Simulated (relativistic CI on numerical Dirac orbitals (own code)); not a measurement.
Radial Dirac CI calculation of Rf²⁺.

Command:

```sh
python run_levels.py task.json out
```

Input:

```
atom Rf  Z=104  charge=2  electrons=102
nucleus A=267  rms_radius_fm=5.9532
hamiltonian dirac-coulomb  breit=on  qed=on  c_scale=1
orbitals kli  potential=per-configuration
slater_scale 1
correlation none
mixing on
grid step=0.0125 r_max=161.85
scf mixing=0.4 start=green max_iterations=150 tolerance=2e-08 node_fill=0.05
configurations
  [Rn] 5f14 7s2
end
```

Output:

```
SCF 1: [Rn] 5f14 7s2
 iter      energy (Ha)   residual   last orbital (Ha)
    1    -38627.811180   3.18e+00     -1.47518
    2    -38686.518040   1.27e+00     -0.96533
    3    -38691.069161   4.83e-01     -0.85072
    4    -38691.882628   2.12e-01     -0.83747
    5    -38691.973322   5.30e-02     -0.82365
    6    -38691.967213   2.47e-02     -0.81835
    7    -38691.973642   4.31e-03     -0.82036
    8    -38691.975314   2.31e-03     -0.82102
    9    -38691.974849   1.88e-04     -0.82076
   10    -38691.974805   1.58e-05     -0.82073
   11    -38691.974808   1.11e-06     -0.82074
   12    -38691.974807   4.53e-07     -0.82074
   13    -38691.974807   2.11e-09     -0.82074
orbital energies (Ha): 5d3/2 -7.3394  5d5/2 -6.6725  5f5/2 -1.4529  5f7/2 -1.3447  6s -3.5696  6p1/2 -2.5639  6p3/2 -1.7956  7s -0.8207
configuration averages (Ha): Dirac-Coulomb, Breit, QED
  7s2                         -38691.974807   59.491639   42.802965
levels: no., configuration, term, J, E (cm-1), weight
   1 7s2                    1S   0                0.0  1.00
lowest total energy -38589.680203 Ha
end: converged
```

Against the reference input this run has: end of the grid at 161.85 bohr. The reference run ends at -38589.680203 Ha with Breit and QED terms. The change (end of the grid at 161.85 bohr) leaves the energy and the levels as they were.
